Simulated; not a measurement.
One start relaxed at several levels (unnamed code in def2-TZVP; the program runs unrestricted): diboron tetrachloride, multiplicity 3.

```xyz
6

Cl    -1.7037    -1.3969     0.5857
B     -0.8713    -0.1389    -0.1013
Cl    -1.7789     1.0919    -0.8865
B      0.8462     0.0912     0.0960
Cl     1.9089    -1.0598    -0.6262
Cl     1.5988     1.4125     0.9323
```
Charge 0, spin multiplicity 3.

Bonds are judged by distance (1.2 times the sum of covalent radii, 1.32 for bridging hydrogen, 1.5 where pieces are held stiffly; atoms across a flat four-ring of two O, N, S or halogen bridges, and doubly bridged s-block atoms, are not joined).

The multiplicity alone is fixed; the levels may sit in different spatial states.

| level | first stationary point | lowering from it (kcal/mol) | final structure | point group | B–B bonds (Å) | B–Cl bonds (Å) | lowest mode (cm⁻¹) | rough cost (core-s, shared machine) |
|---|---|---|---|---|---|---|---|---|
| PBE | minimum | 0.0 | same bonds | D2h | 1.747 | 1.748 | 34 | 400 |
| r2SCAN | minimum | 0.0 | same bonds | D2h | 1.754 | 1.739 | 38 | 600 |
| B3LYP (VWN5) | minimum | 0.0 | same bonds | D2h | 1.757 | 1.745 | 35 | 700 |
| PBE0 | minimum | 0.0 | same bonds | D2h | … | … | 39 | 800 |

Task: Estimate the withheld PBE0 entries.

Result: 
- PBE0, B–B bonds (Å): 1.761
- PBE0, B–Cl bonds (Å): 1.732

PBE: At this level the state lies 65.8 kcal/mol above the end found at multiplicity 1.
PBE, B3LYP (VWN5): At the end point <S²> = 2.00.
r2SCAN: At this level the state lies 66.6 kcal/mol above the end found at multiplicity 1.
r2SCAN, PBE0: At the end point <S²> = 2.01.
B3LYP (VWN5): At this level the state lies 74.7 kcal/mol above the end found at multiplicity 1.
PBE0: At this level the state lies 72.1 kcal/mol above the end found at multiplicity 1.
